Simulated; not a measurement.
CH8OSi2, closed shell: relaxation with the reacting distances held.

The input file, in.yaml:

```yaml
crystal:
  periodic: [false, false, false]
  atoms:
    - {symbol: Si, position_ang: [1.473200, -0.929400, 0.036000]}
    - {symbol: C, position_ang: [1.901800, 0.927400, 0.063000]}
    - {symbol: H, position_ang: [-0.022800, -1.328500, -0.725000]}
    - {symbol: O, position_ang: [-0.730000, -0.800500, -0.034300]}
    - {symbol: Si, position_ang: [-2.232500, -0.243400, -0.218800]}
    - {symbol: H, position_ang: [1.561300, -1.293800, 1.464400]}
    - {symbol: H, position_ang: [2.956100, 1.082000, 0.287400]}
    - {symbol: H, position_ang: [1.319500, 1.456100, 0.817600]}
    - {symbol: H, position_ang: [1.701900, 1.403400, -0.894500]}
    - {symbol: H, position_ang: [-2.236600, 0.791400, -1.256800]}
    - {symbol: H, position_ang: [-2.613000, 0.304100, 1.080300]}
    - {symbol: H, position_ang: [-3.079000, -1.368700, -0.619300]}
basis:
  gaussian: {orbitals: def2-SVP}
hamiltonian: {xc: pbe0, dispersion: d4}
relax: {f_tol: 0.04, max_steps: 150, escape_saddle: false, constraints: [{distance: [0, 2]}, {distance: [0, 3]}, {distance: [2, 3]}]}
```

Command:

```bash
dft run in.yaml --threads 4 --pin off --events-out ev --progress --plain --max-ram 9574MiB
```

The run's output:

```
Functional definition: PBE0
  name "PBE0"
  cite "Adamo & Barone, J. Chem. Phys. 110, 6158 (1999) doi:10.1063/1.478522"
  cite "Perdew, Burke & Ernzerhof, Phys. Rev. Lett. 77, 3865 (1996) doi:10.1103/PhysRevLett.77.3865"
  parent pbe
  parameter a = 0.25
  parameter kappa = 0.804
  parameter beta = 0.06672455060314922
  exchange = (1 - a)*pbe_x(kappa = kappa, mu = beta*pi^2/3) + a*exact_x
  correlation = pbe_c(beta = beta)
1086 factors; integrals over basis functions are off by at most 4.3e-4 eV
mean field evaluation 1: about -18943.1713 eV, gradient 5.9e1 eV
mean field evaluation 2: about -18931.6781 eV, gradient 9.4e1 eV
mean field evaluation 4: about -18950.3831 eV, gradient 4.7e0 eV
mean field evaluation 8: about -18950.4405 eV, gradient 1.0e-1 eV
mean field evaluation 16: about -18950.4405 eV, gradient 8.2e-5 eV
mean field -18950.44050722 eV, -696.4158435703 hartree, gradient 8.2e-5 eV, S^2 0.000000; 0 other end points of the search recorded, 0 dependent functions left out
the calculation of the forces begins
reference -18950.44053859 eV, -696.4158447231 hartree; 25, 25 occupied and 79, 79 virtual orbitals, 1086 factors
relax step   1: F+E_penalty+E_count = -18950.64238758 eV  Δ(F+E_penalty+E_count) = +0.000e0 eV  max|allowed force component| = 9.775e-1 eV/Å  Δτ_max = 0.0000 Å  (25 SCF iters, accepted)
  distance Si 0 - H 2 held at 1.725230 Å   reaction = -1.4004e0 eV/Å
  distance Si 0 - O 3 held at 2.208087 Å   reaction = +1.9439e0 eV/Å
  distance H 2 - O 3 held at 1.120706 Å   reaction = +1.5934e0 eV/Å
relax step   2: F+E_penalty+E_count = -18950.76360610 eV  Δ(F+E_penalty+E_count) = -1.212e-1 eV  max|allowed force component| = 8.419e-1 eV/Å  Δτ_max = 0.0717 Å  (26 SCF iters, accepted)
  distance Si 0 - H 2 held at 1.725230 Å   reaction = -1.2679e0 eV/Å
  distance Si 0 - O 3 held at 2.208087 Å   reaction = +1.3091e0 eV/Å
  distance H 2 - O 3 held at 1.120706 Å   reaction = +1.3710e0 eV/Å
relax step   3: F+E_penalty+E_count = -18950.79261425 eV  Δ(F+E_penalty+E_count) = -2.901e-2 eV  max|allowed force component| = 2.758e-1 eV/Å  Δτ_max = 0.0473 Å  (26 SCF iters, accepted)
  distance Si 0 - H 2 held at 1.725230 Å   reaction = -1.1005e0 eV/Å
  distance Si 0 - O 3 held at 2.208087 Å   reaction = +8.5419e-1 eV/Å
  distance H 2 - O 3 held at 1.120706 Å   reaction = +1.2157e0 eV/Å
relax step   4: F+E_penalty+E_count = -18950.81558544 eV  Δ(F+E_penalty+E_count) = -2.297e-2 eV  max|allowed force component| = 3.230e-1 eV/Å  Δτ_max = 0.1449 Å  (28 SCF iters, accepted)
  distance Si 0 - H 2 held at 1.725230 Å   reaction = -9.6200e-1 eV/Å
  distance Si 0 - O 3 held at 2.208087 Å   reaction = +4.7556e-1 eV/Å
  distance H 2 - O 3 held at 1.120706 Å   reaction = +1.2326e0 eV/Å
relax step   5: F+E_penalty+E_count = -18950.82778366 eV  Δ(F+E_penalty+E_count) = -1.220e-2 eV  max|allowed force component| = 5.667e-1 eV/Å  Δτ_max = 0.1950 Å  (28 SCF iters, accepted)
  distance Si 0 - H 2 held at 1.725230 Å   reaction = -8.3274e-1 eV/Å
  distance Si 0 - O 3 held at 2.208087 Å   reaction = +2.4461e-1 eV/Å
  distance H 2 - O 3 held at 1.120706 Å   reaction = +1.1699e0 eV/Å
relax step   6: F+E_penalty+E_count = -18950.84574900 eV  Δ(F+E_penalty+E_count) = -1.797e-2 eV  max|allowed force component| = 3.932e-1 eV/Å  Δτ_max = 0.1154 Å  (25 SCF iters, accepted)
  distance Si 0 - H 2 held at 1.725230 Å   reaction = -9.8924e-1 eV/Å
  distance Si 0 - O 3 held at 2.208087 Å   reaction = +3.8970e-1 eV/Å
  distance H 2 - O 3 held at 1.120706 Å   reaction = +1.2344e0 eV/Å
relax step   7: F+E_penalty+E_count = -18950.86983151 eV  Δ(F+E_penalty+E_count) = -2.408e-2 eV  max|allowed force component| = 2.036e-1 eV/Å  Δτ_max = 0.2000 Å  (27 SCF iters, accepted)
  distance Si 0 - H 2 held at 1.725230 Å   reaction = -9.3566e-1 eV/Å
  distance Si 0 - O 3 held at 2.208087 Å   reaction = +4.8938e-1 eV/Å
  distance H 2 - O 3 held at 1.120706 Å   reaction = +1.2210e0 eV/Å
relax step   8: F+E_penalty+E_count = -18950.87648234 eV  Δ(F+E_penalty+E_count) = -6.651e-3 eV  max|allowed force component| = 6.196e-2 eV/Å  Δτ_max = 0.1522 Å  (25 SCF iters, accepted)
  distance Si 0 - H 2 held at 1.725230 Å   reaction = -9.1079e-1 eV/Å
  distance Si 0 - O 3 held at 2.208087 Å   reaction = +5.3581e-1 eV/Å
  distance H 2 - O 3 held at 1.120706 Å   reaction = +1.2564e0 eV/Å
relax step   9: F+E_penalty+E_count = -18950.87871090 eV  Δ(F+E_penalty+E_count) = -2.229e-3 eV  max|allowed force component| = 5.212e-2 eV/Å  Δτ_max = 0.1023 Å  (25 SCF iters, accepted)
  distance Si 0 - H 2 held at 1.725230 Å   reaction = -9.1530e-1 eV/Å
  distance Si 0 - O 3 held at 2.208087 Å   reaction = +5.3342e-1 eV/Å
  distance H 2 - O 3 held at 1.120706 Å   reaction = +1.2638e0 eV/Å
relax step  10: F+E_penalty+E_count = -18950.87985743 eV  Δ(F+E_penalty+E_count) = -1.147e-3 eV  max|allowed force component| = 5.227e-2 eV/Å  Δτ_max = 0.0407 Å  (25 SCF iters, accepted)
  distance Si 0 - H 2 held at 1.725230 Å   reaction = -9.2039e-1 eV/Å
  distance Si 0 - O 3 held at 2.208087 Å   reaction = +5.5727e-1 eV/Å
  distance H 2 - O 3 held at 1.120706 Å   reaction = +1.2648e0 eV/Å
relax step  11: F+E_penalty+E_count = -18950.88094689 eV  Δ(F+E_penalty+E_count) = -1.089e-3 eV  max|allowed force component| = 4.820e-2 eV/Å  Δτ_max = 0.0586 Å  (24 SCF iters, accepted)
  distance Si 0 - H 2 held at 1.725230 Å   reaction = -9.3001e-1 eV/Å
  distance Si 0 - O 3 held at 2.208087 Å   reaction = +5.6358e-1 eV/Å
  distance H 2 - O 3 held at 1.120706 Å   reaction = +1.2693e0 eV/Å
relax step  12: F+E_penalty+E_count = -18950.88176446 eV  Δ(F+E_penalty+E_count) = -8.176e-4 eV  max|allowed force component| = 7.861e-2 eV/Å  Δτ_max = 0.1095 Å  (25 SCF iters, accepted)
  distance Si 0 - H 2 held at 1.725230 Å   reaction = -9.2646e-1 eV/Å
  distance Si 0 - O 3 held at 2.208087 Å   reaction = +5.6184e-1 eV/Å
  distance H 2 - O 3 held at 1.120706 Å   reaction = +1.2586e0 eV/Å
relax step  13: F+E_penalty+E_count = -18950.88229330 eV  Δ(F+E_penalty+E_count) = -5.288e-4 eV  max|allowed force component| = 4.850e-2 eV/Å  Δτ_max = 0.0106 Å  (23 SCF iters, accepted)
  distance Si 0 - H 2 held at 1.725230 Å   reaction = -9.3462e-1 eV/Å
  distance Si 0 - O 3 held at 2.208087 Å   reaction = +5.6109e-1 eV/Å
  distance H 2 - O 3 held at 1.120706 Å   reaction = +1.2647e0 eV/Å
relax step  14: F+E_penalty+E_count = -18950.88276547 eV  Δ(F+E_penalty+E_count) = -4.722e-4 eV  max|allowed force component| = 1.022e-2 eV/Å  Δτ_max = 0.0248 Å  (25 SCF iters, accepted)
  distance Si 0 - H 2 held at 1.725230 Å   reaction = -9.2051e-1 eV/Å
  distance Si 0 - O 3 held at 2.208087 Å   reaction = +5.6304e-1 eV/Å
  distance H 2 - O 3 held at 1.120706 Å   reaction = +1.2569e0 eV/Å
Total energy: -18950.88279460 eV, -696.4320973319 hartree
Atom 0 at     1.448753    -0.923341    -0.086830 Å, force     0.237366     0.277998     0.356288 eV/Å
Atom 1 at     1.517863     0.960328     0.124551 Å, force    -0.002909    -0.000195     0.000111 eV/Å
Atom 2 at    -0.022241    -1.624321    -0.653595 Å, force    -1.564823     0.016464     0.600514 eV/Å
Atom 3 at    -0.716390    -1.281725     0.156816 Å, force     1.338016    -0.303072    -0.962469 eV/Å
Atom 4 at    -1.936346    -0.186722    -0.255924 Å, force    -0.004368     0.005832    -0.005945 eV/Å
Atom 5 at     1.868122    -1.375217     1.296864 Å, force     0.000823     0.000822     0.005051 eV/Å
Atom 6 at     2.582441     1.242854     0.214577 Å, force    -0.000947    -0.001735    -0.000049 eV/Å
Atom 7 at     1.020065     1.298197     1.047486 Å, force    -0.001684     0.003669     0.000031 eV/Å
Atom 8 at     1.105395     1.505048    -0.737871 Å, force     0.000084    -0.002145     0.004515 eV/Å
Atom 9 at    -1.554933     0.566086    -1.488956 Å, force    -0.000930    -0.001938     0.000334 eV/Å
Atom 10 at    -2.111673     0.754824     0.884086 Å, force    -0.000853     0.003970    -0.000313 eV/Å
Atom 11 at    -3.201156    -0.935910    -0.501205 Å, force     0.000224     0.000330     0.001934 eV/Å
Dipole moment:    -0.092601     0.287336    -0.081569 e Å

[the SCF lines of later steps are left out]
```

Hardware: 4 CPU threads of an AMD EPYC, shared host. Wall time about 57 s.
